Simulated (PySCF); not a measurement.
## Finite-field polarisability of Sr (strontium, neutral)

[Kr] 5s2, closed-shell 1S. All numbers are calculated (PySCF 2.14, the spin-free X2C one-electron Hamiltonian (Gaussian nucleus), in dyall-acv2z (22s16p11d1f, 132 functions)). Frozen: [Ar] 3d10. Energy changes in a uniform field (μhartree):

```tsv
axis	F (au)	HF	MP2	CCSD	CCSD(T)
x	0.00093	-100.655	-75.291	-88.792	-87.306
x	0.00186	-402.926	-301.383	-355.283	-349.344
```

**Question.** Derive α along x at CCSD(T) from the two fields.

**Answer.** With ΔE = −αF²/2 − γF⁴/24, α = −(16 ΔE(F) − ΔE(2F))/(6F²) = 201.9 bohr³.

**Question.** And the mean polarisability at each level?

**Answer.** HF 232.7, MP2 174.1, CCSD 205.3, CCSD(T) 201.9 bohr³. Reference: 197.2 ± 0.2 bohr³ (recommended; Schwerdtfeger and Nagle, table of static dipole polarizabilities (2023 update)).

A double-zeta set is small for polarisabilities.
